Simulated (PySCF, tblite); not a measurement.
Species: C6H12F2Si.
Cartesian coordinates in Å at the GFN2-xTB level; atoms count from 1:
```xyz
21
C6H12F2Si angstrom
C     -1.0685    1.5694   -0.9869
C     -0.8997    0.3849   -0.4194
C     -1.5227   -0.8541   -0.9875
C     -0.0547    0.2363    0.8235
C     -0.8103   -0.4675    1.9519
C      1.2544   -0.5103    0.5140
Si     2.2517    0.2399   -0.9025
F      2.6001    1.7669   -0.5715
F      3.7089   -0.4313   -0.9141
H     -0.6282    2.4642   -0.5811
H     -1.6557    1.6937   -1.8814
H     -0.7775   -1.6347   -1.1281
H     -1.9880   -0.6420   -1.9466
H     -2.2884   -1.2383   -0.3148
H      0.2076    1.2432    1.1646
H     -1.0095   -1.5064    1.6998
H     -1.7562    0.0337    2.1451
H     -0.2192   -0.4485    2.8651
H      1.0286   -1.5574    0.3034
H      1.8694   -0.5123    1.4192
H      1.7492    0.1878   -2.2534
```

Computed with PBE0/pcSseg-1 in PySCF (dipole) on a GFN2-xTB geometry, gas phase.

Take the most abundant isotopes and a rigid rotor. The values belong to one conformer with, in the numbering `[CH2:1]=[C:2]([CH3:3])[C@@H:4]([CH3:5])[CH2:6][SiH:7]([F:8])[F:9]`, C1–C2–C4–C5 126°, C2–C4–C6–Si7 54°, C4–C6–Si7–F8 58°.

**Question.** Give the principal moments of inertia and the rotational constants in MHz.

**Answer.** Ia = 250.40, Ib = 623.03, Ic = 680.29 u·Å²; 505379 MHz·u·Å²/I gives A = 2018, B = 811.2, C = 742.9 MHz.

**Question.** Classify the top.

**Answer.** An asymmetric top. Ray's parameter κ = (2B − A − C)/(A − C) = -0.893; −1 is the prolate and +1 the oblate limit.

**Question.** Is it planar, by Δ = Ic − Ia − Ib?

**Answer.** Not planar: Δ = Ic − Ia − Ib = -193.14 u·Å². For a rigid frame Δ = −2 Σ m c², so Σ m c² = 96.57 u·Å² lies off the ab plane: 21.38 from hydrogen and 75.19 from heavier atoms. The atom farthest from that plane is 2.11 Å away.

**Question.** Give the other two planar moments, Paa and Pbb, and the rms extents of the mass along the axes.

**Answer.** Paa = Σ m a² = (Ib + Ic − Ia)/2 = 526.46 and Pbb = Σ m b² = (Ia + Ic − Ib)/2 = 153.83 u·Å². With the mass M = 150.07 u, the rms extents √(P/M) along a, b and c are 1.87, 1.01, 0.80 Å.

**Question.** Which lines would a microwave search look for?

**Answer.** The dipole components are |μa| = 2.80 D, |μb| = 0.65 D, |μc| = 0.90 D. Intensities carry the squares of the components, which stand as 1.00 : 0.05 : 0.10 (a : b : c). Some lines, for components of 0.1 D or more:

```tsv
type	branch	J(Ka,Kc)	MHz	lower level (cm⁻¹)
a	Q	4(1,3) ← 4(1,4)	682	0.548
c	Q	4(1,4) ← 4(0,4)	935	0.517
c	Q	1(1,1) ← 1(0,1)	1207	0.052
c	Q	4(2,3) ← 4(1,3)	3388	0.571
b	Q	3(2,1) ← 3(1,2)	3535	0.359
b	R	5(1,4) ← 4(2,3)	4540	0.684
a	R	3(1,3) ← 2(1,2)	4558	0.194
b	R	2(2,0) ← 1(1,1)	6869	0.092
a	R	5(3,2) ← 4(3,1)	7781	0.891
b	R	3(2,2) ← 2(1,1)	8284	0.200
c	R	3(2,2) ← 2(1,2)	8488	0.194
c	Q	5(4,2) ← 5(3,2)	8679	1.151
c	R	5(1,4) ← 4(0,4)	9545	0.517
b	R	4(3,2) ← 3(2,1)	12416	0.477
```

Its GFN2-xTB frequencies are all real (lowest 28 cm⁻¹). Zero-point vibration and centrifugal distortion are left out. A rigid rotor knows nothing of internal rotation, which can split or shift real lines.

Wall times with 21 atoms in the input: PBE0/pcSseg-1 NMR shielding in PySCF, 63 s, on one thread of Arm Neoverse V1. The hosts were shared with other jobs.
